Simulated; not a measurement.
All-electron atom: Am IV in [Xe] 4f14 5d10 5f6 6s1.5 6p6 7p0.5 (fractional occupations, a model configuration).

Method: Dirac Kohn-Sham, OLYP, spin-unpolarised, spherical densities, point nucleus; open shells fill j = l - 1/2 first; computed with a radial shooting solver on a logarithmic mesh with Libxc functionals.

Energy parts (hartree):
part                       energy
total                 -30528.1814
kinetic                38186.3258
electron-nucleus      -79433.3475
Hartree                11236.3556
exchange-correlation    -517.5153

Orbitals (lengths in bohr, moments of r in powers of bohr; r(90%) holds 90 % of the orbital's charge):
orbital  occ.  eigenvalue (hartree)  r(90%)
1s1/2       2             -4606.776  0.0241
2s1/2       2             -872.1771  0.0852
2p1/2       2             -841.6032  0.0737
2p3/2       4             -676.3121  0.0878
3s1/2       2             -223.3099   0.207
3p1/2       2             -209.4807   0.199
3p3/2       4             -171.0568   0.225
3d3/2       4             -149.5883   0.201
3d5/2       6             -141.9354   0.209
4s1/2       2             -58.79004   0.435
4p1/2       2             -52.51420   0.437
4p3/2       4             -42.32251   0.489
4d3/2       4             -32.45901   0.494
4d5/2       6             -30.60443   0.510
4f5/2       6             -17.60765   0.511
4f7/2       8             -17.11030   0.519
5s1/2       2             -14.08453   0.883
5p1/2       2             -11.58989   0.923
5p3/2       4              -9.07765    1.04
5d3/2       4              -5.44448    1.17
5d5/2       6              -5.06933    1.21
5f5/2       6              -1.21412    1.91
5f7/2       0              -1.16581    1.96
6s1/2     1.5              -2.95168    1.93
6p1/2       2              -2.20565    2.15
6p3/2       4              -1.77241    2.46
6d3/2       0              -0.91802    3.44
6d5/2       0              -0.87957    3.57
7s1/2       0              -0.87601    4.42
7p1/2     0.5              -0.69800    5.12
7p3/2       0              -0.62583    5.66

The highest occupied level is 7p1/2 at -18.993 eV. The configuration is held as typed, so some empty levels lie below it. The density falls to 0.001 e/bohr^3 at r = 3.96 bohr. Summed over all electrons, <r^2> = 55.58 bohr^2, which gives a Langevin (diamagnetic) susceptibility term of -44 x 10^-6 cm^3/mol.

Run on one thread of a shared host, so times are rough (Intel(R) Xeon(R) Platinum 8375C CPU @ 2.90GHz): 0.23 s of CPU time, 0.23 s wall, 15 iterations on 2585 mesh points.
